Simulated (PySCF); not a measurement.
Compound: C4H11BrSi.
Geometry (GFN2-xTB, Å), atoms numbered from 1 in this order:
```xyz
17
C4H11BrSi angstrom
C     -1.9915   -0.6020    0.2254
C     -0.9715    0.5288    0.2581
C      0.3153    0.2091   -0.5092
C      1.2344    1.4321   -0.5144
Si     1.2504   -1.3075    0.1611
Br     1.4451   -1.0813    2.3614
H     -2.9226   -0.2811    0.6866
H     -1.6319   -1.4722    0.7716
H     -2.2030   -0.9002   -0.8004
H     -1.4221    1.4247   -0.1801
H     -0.7277    0.7656    1.2975
H      0.0390   -0.0077   -1.5481
H      2.1297    1.2515   -1.1073
H      1.5407    1.6903    0.4986
H      0.7192    2.2939   -0.9373
H      2.6202   -1.3527   -0.3358
H      0.5695   -2.5792   -0.0387
```

A PySCF run (density fitting, gas phase, GFN2-xTB geometry) gave HOMO -6.58 eV, LUMO -0.59 eV, dipole 2.13 D and E = -3023.392 Eh.

**Question.** Which of these levels was it?
A. OLYP/6-311G**
B. PBE0/def2-SVP
C. PBE0/pcSseg-1
D. KT2/pcSseg-1
E. LC-wPBE/def2-SVPD

**Answer.** A. It is OLYP/6-311G**. All candidates on this geometry:

```tsv
level and settings	kind	basis functions	SCF cycles	E (Eh)	HOMO (eV)	LUMO (eV)	dipole (D)
OLYP/6-311G**, grid level 4	GGA	208	13	-3023.3919	-6.58	-0.59	2.13
KT2/pcSseg-1, fitting basis def2-qzvpp-jkfit, energy threshold 1e-08 Eh	GGA	188	10	-3037.5046	-6.85	-0.84	1.99
PBE0/pcSseg-1	global hybrid	188	11	-3021.8230	-8.03	0.16	2.13
PBE0/def2-SVP, fitting basis def2-universal-jkfit	global hybrid	161	9	-3021.6134	-7.92	0.41	2.06
LC-wPBE/def2-SVPD, energy threshold 1e-06 Eh, fitting basis def2-universal-jkfit	range-separated hybrid	233	7	-3021.7075	-10.66	1.80	2.18
```

The nearest other candidate, by the summed differences of HOMO and LUMO, is KT2/pcSseg-1: its HOMO differs by -0.27 eV and its LUMO by -0.25 eV. Cycle counts include a coarse-grid stage where the run had one. All basis functions are spherical, in the Pople sets too. KT2 was designed for NMR shieldings or shifts; total energies of different functionals aren't comparable.

Time and hardware: 5 timed runs behind this (inputs of 17 atoms) took 31 s to 1.7 min of wall time each (median 58 s), on one thread of Arm Neoverse N1. Among them: PBE0/def2-SVP NMR shielding, 31 s; PBE0/pcSseg-1 NMR shielding, 44 s; TDDFT KT2/pcSseg-1, 58 s. The times give a sense of scale, and aren't a controlled comparison. The hosts were shared, so the times are rough.
